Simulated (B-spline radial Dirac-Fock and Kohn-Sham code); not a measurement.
Ionisation energies of astatine ions, computed and tabulated

Method: ΔSCF Dirac-Fock with Breit, self-energy and vacuum polarisation, finite nucleus, configuration average. Computed with a B-spline atomic structure program. Each value is the difference of the configuration-average energies of two neighbouring ions in their tabulated ground configurations. The model has no electron correlation. NIST's values refer to the lowest levels; many for high charge states are themselves semi-empirical or theoretical. Where a p, d or f shell is open in either ion the computed value averages over both j values and all terms, while the table refers to the lowest levels; that difference holds spin-orbit splitting (largest in heavy or highly charged ions), term energies where several electrons share open shells, and correlation, and it can reach 10 % or more.

| ion | configuration | computed (eV) | NIST (eV) | kind | NIST − computed (eV) |
| --- | --- | --- | --- | --- | --- |
| At¹⁶⁺ | [Xe] 4f14 5d1 | 331.1 | 335 ± 3 | theoretical | +3.91 |
| At¹⁷⁺ | [Xe] 4f14 | 450.2 | 452 ± 22 | theoretical | +1.81 |
| At¹⁸⁺ | [Kr] 4d10 4f14 5s2 5p5 | 477.5 | 481 ± 24 | theoretical | +3.50 |
| At¹⁹⁺ | [Kr] 4d10 4f14 5s2 5p4 | 505.2 | 510 ± 30 | theoretical | +4.82 |
| At²⁰⁺ | [Kr] 4d10 4f14 5s2 5p3 | 533.2 | 540 ± 30 | theoretical | +6.79 |
| At²¹⁺ | [Kr] 4d10 4f14 5s2 5p2 | 561.6 | 600 ± 30 | theoretical | +38.39 |
| At²²⁺ | [Kr] 4d10 4f14 5s2 5p1 | 590.4 | 630 ± 30 | theoretical | +39.65 |
| At²³⁺ | [Kr] 4d10 4f14 5s2 | 695.0 | 720 ± 40 | theoretical | +25.05 |
| At²⁴⁺ | [Kr] 4d10 4f14 5s1 | 727.9 | 750 ± 40 | theoretical | +22.14 |

Task: Where in this range is the largest relative jump, and why?

Result: From At¹⁶⁺ (331.1 eV) to At¹⁷⁺ (450.2 eV), a factor of 1.36. The configuration goes from [Xe] 4f14 5d1 to [Xe] 4f14, so the next electron comes out of a deeper subshell.
